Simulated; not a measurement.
Tuning the range parameter of LC-ωPBE so that −HOMO meets the ionisation energy; basis def2-SVP. System: Mo(SeMe2)(CO)5 (C7H6MoO5Se). Charge 0, multiplicity 1. Geometry: r2SCAN-D4/def2-SVP. The ionised state is a doublet.

Geometry of the singlet:

```csv
atom,x (Å),y (Å),z (Å)
Mo1,-0.906,-0.816,-0.430
Se2,0.044,1.203,1.042
C3,0.975,2.357,-0.230
C4,1.648,0.492,1.899
H5,1.662,1.759,-0.844
H6,1.516,3.139,0.319
H7,0.207,2.814,-0.869
H8,2.292,0.014,1.148
H9,2.178,1.307,2.410
H10,1.315,-0.254,2.632
C11,-1.629,-2.313,-1.518
O12,-2.047,-3.183,-2.154
C13,-2.757,-0.531,0.399
O14,-3.807,-0.393,0.852
C15,0.948,-1.078,-1.234
O16,2.005,-1.215,-1.679
C17,-0.444,-2.131,1.065
O18,-0.184,-2.882,1.901
C19,-1.375,0.491,-1.928
O20,-1.640,1.220,-2.782
```

In the def2 sets Mo takes a core potential; there is no spin–orbit coupling.

```json
{"ω (1/bohr)": "0.1", "HOMO (eV)": "-6.78", "LUMO (eV)": "-1.11", "vertical IE (eV)": "7.78", "HOMO + IE (eV)": "1.00"}
{"ω (1/bohr)": "0.15", "HOMO (eV)": "-7.25", "LUMO (eV)": "-0.64", "vertical IE (eV)": "7.75", "HOMO + IE (eV)": "0.50"}
{"ω (1/bohr)": "0.2", "HOMO (eV)": "-7.59", "LUMO (eV)": "-0.30", "vertical IE (eV)": "7.69", "HOMO + IE (eV)": "0.10"}
{"ω (1/bohr)": "0.3", "HOMO (eV)": "-8.03", "LUMO (eV)": "0.16", "vertical IE (eV)": "7.56", "HOMO + IE (eV)": "-0.47"}
```

Q: Where does the tuning condition hold?

A: Near ω = 0.22 bohr⁻¹, by linear interpolation.

Cost: 8 timed runs behind this (inputs of 20 atoms) needed 6 to 14 s of wall time each (median 8.3 s), on one NVIDIA H100 GPU, with 2 threads of AMD EPYC 7R13. Launch command: `dft run in.yaml --threads 2 --pin off --events-out ev --progress --plain --max-ram 22528MiB --backend cuda --devices 0, --max-vram 18GiB`. The hosts and some GPUs were shared, and the program was a development build.
